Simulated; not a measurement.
Problem. Lr3+, 100 electrons, occupied as [Rn] 5f14. Method: non-relativistic Kohn-Sham, LDA (Slater exchange, Perdew-Wang correlation), spin-unpolarised, spherical densities, point nucleus; relativity is left out, which matters for an element this heavy; computed with a radial shooting solver on a logarithmic mesh with Libxc functionals. Some entries of the table are withheld. Estimate them.

orbital  occ.  eigenvalue (eV)  <r^2> (bohr^2)  <r> (bohr)
1s          2        -126965.8       0.0002876     0.01468
2s          2        -22547.21        0.004378     0.06116
2p          6        -21903.75        0.003204     0.05149
3s          2        -5906.665         0.02593      0.1509
3p          6        -5582.658             (1)      0.1427
3d         10        -4975.167             (2)      0.1231
4s          2        -1589.905          0.1121      0.3159
4p          6        -1434.138          0.1111      0.3135
4d         10        -1141.456          0.1072      0.3059
4f         14        -730.6945         0.09441      0.2859
5s          2        -367.3832          0.4470         (3)
5p          6        -302.6484          0.4784      0.6531
5d         10        -186.8312          0.5670      0.7070
6s          2         -69.2618           2.281       1.430
6p          6         -51.1437           2.847       1.594
5f         14              (4)           1.008      0.9192
6d          0         -25.2494           5.364       2.172
7s          0         -21.0845           11.77       3.256
7p          0              (5)           15.59       3.741
6f          0              (6)           24.19       4.611

Solution. 
(1) 3p <r^2> (bohr^2): 0.02351
(2) 3d <r^2> (bohr^2): 0.01759
(3) 5s <r> (bohr): 0.6327
(4) 5f eigenvalue (eV): -47.3823
(5) 7p eigenvalue (eV): -16.5425
(6) 6f eigenvalue (eV): -9.1158

Cost: the calculation behind this took 0.15 s of wall time on one thread (processor not recorded).
